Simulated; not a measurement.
Two isomers of CH6SSeSi: A = `C[Se][SiH2]S`, B = `C[SiH](S)[SeH]`.

Gas-phase electronic energies from the program, PBE0-D4/def2-TZVP geometries. CCSD(T)/CBS adds triple-zeta CCSD(T) − MP2 to the extrapolated MP2 energy (def2 sets, frozen cores). DFT in def2-TZVPP. B3LYP here is the variant with VWN-RPA as its local correlation; programs differ in this. For Se outer-core shells are correlated without core-valence functions, which leaves a few kJ/mol of doubt a bond. Scalar relativity is left out up to krypton. Each species was taken in one conformer, which may not be the lowest.

A:

```xyz
10

C    -0.951    1.159   -0.981
Se    0.575    1.451    0.210
Si    0.544   -0.580    1.201
S     0.700   -2.203   -0.182
H    -0.804    0.242   -1.547
H    -0.982    2.011   -1.657
H    -1.872    1.112   -0.404
H    -0.743   -0.854    1.888
H     1.665   -0.551    2.171
H     1.868   -1.787   -0.700
```

B:

```xyz
10

C    -0.9958   -0.8105    0.0473
Si    0.5925    0.0492   -0.4049
S     1.7103    0.5514    1.3497
Se    0.2798    1.9850   -1.5586
H    -1.5639   -1.0430   -0.8564
H    -1.6073   -0.1767    0.6924
H    -0.7891   -1.7448    0.5766
H     1.3886   -0.7826   -1.3435
H     1.4766   -0.6227    1.9641
H    -0.4917    2.5948   -0.4666
```

Q: Which is lower in electronic energy at CCSD(T)/CBS, and by how much? (An estimate is asked.)

A: Computed: B, by 50.1 kJ/mol.

Q: Give E(B) − E(A) in kJ/mol with B3LYP-D4, PBE0-D4, CCSD/def2-TZVPP, ωB97M-V, r2SCAN-D4, HF/def2-TZVPP, MP2/def2-TZVPP. (An estimate is asked.)

A: the program gave: B3LYP-D4 -47.4, PBE0-D4 -49.8, CCSD/def2-TZVPP -49.3, ωB97M-V -52.1, r2SCAN-D4 -51.5, HF/def2-TZVPP -48.1, MP2/def2-TZVPP -48.9. None reverses the order clearly.

Largest T1 diagnostic: 0.010.

Wall times of runs on species here (10 atoms): PBE0-D4/def2-TZVPP single point (2 runs), 4.2 to 4.3 s each; B3LYP-D4/def2-TZVPP single point (2 runs), 6.5 s each; r2SCAN-D4/def2-TZVPP single point (2 runs), 6.5 s each; wB97M-V/def2-TZVPP single point (2 runs), 15 s each; PBE0-D4/def2-TZVP relaxation (2 runs), 40 to 47 s each; CCSD(T)/def2-TZVPP single point (2 runs), 2.9 to 3 min each. They ran on 4 threads of Arm Neoverse V1. The hosts were shared, so the times are rough. The program was a development build.
